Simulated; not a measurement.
The neptunium ion Np+, configuration [Rn] 5f4 6d1 7s1. All-electron calculation, Dirac Kohn-Sham, LDA (Slater exchange, Perdew-Wang correlation), spin-unpolarised, spherical densities, finite nucleus; open shells fill j = l - 1/2 first; Fermi nuclear charge, rms radius 5.7436 fm. Program: a radial shooting solver on a logarithmic mesh with Libxc functionals.

Unscreened Slater integrals over Kohn-Sham orbitals (hartree). Large and small components are both included. Empty in this configuration: 5f7/2.

integral,value
"F0(6d3/2,6d3/2)",0.31797
"F2(6d3/2,6d3/2)",0.16586
"F0(6d3/2,7s1/2)",0.26970
"G2(6d3/2,7s1/2)",0.10257
"F0(6d3/2,5f5/2)",0.39287
"F2(6d3/2,5f5/2)",0.13252
"G1(6d3/2,5f5/2)",0.088266
"G3(6d3/2,5f5/2)",0.062817
"F0(6d3/2,6p3/2)",0.37412
"F2(6d3/2,6p3/2)",0.17630
"G1(6d3/2,6p3/2)",0.19768
"G3(6d3/2,6p3/2)",0.12264
"F0(6d3/2,5f7/2)",0.39075
"F2(6d3/2,5f7/2)",0.13521
"G3(6d3/2,5f7/2)",0.066511
"G5(6d3/2,5f7/2)",0.048896
"F0(7s1/2,7s1/2)",0.24412
"F0(7s1/2,5f5/2)",0.30545
"G3(7s1/2,5f5/2)",0.022011
"F0(7s1/2,6p3/2)",0.29585
"G1(7s1/2,6p3/2)",0.036359
"F0(7s1/2,5f7/2)",0.30441
"G3(7s1/2,5f7/2)",0.023643
"F0(5f5/2,5f5/2)",0.66117
"F2(5f5/2,5f5/2)",0.32201
"F4(5f5/2,5f5/2)",0.20781
"F0(5f5/2,6p3/2)",0.54082
"F2(5f5/2,6p3/2)",0.24153
"G2(5f5/2,6p3/2)",0.16644
"G4(5f5/2,6p3/2)",0.12122
"F0(5f5/2,5f7/2)",0.65091
"F2(5f5/2,5f7/2)",0.31625
"F4(5f5/2,5f7/2)",0.20385
"G2(5f5/2,5f7/2)",0.31590
"G4(5f5/2,5f7/2)",0.20368
"G6(5f5/2,5f7/2)",0.14857
"F0(6p3/2,6p3/2)",0.48572
"F2(6p3/2,6p3/2)",0.26474
"F0(6p3/2,5f7/2)",0.53551
"F2(6p3/2,5f7/2)",0.24224
"G2(6p3/2,5f7/2)",0.17137
"G4(6p3/2,5f7/2)",0.12408
"F0(5f7/2,5f7/2)",0.64106
"F2(5f7/2,5f7/2)",0.31096
"F4(5f7/2,5f7/2)",0.20026
"F6(5f7/2,5f7/2)",0.14601

Cost: the calculation behind this needed 0.18 s (wall time) on one thread (processor not recorded).
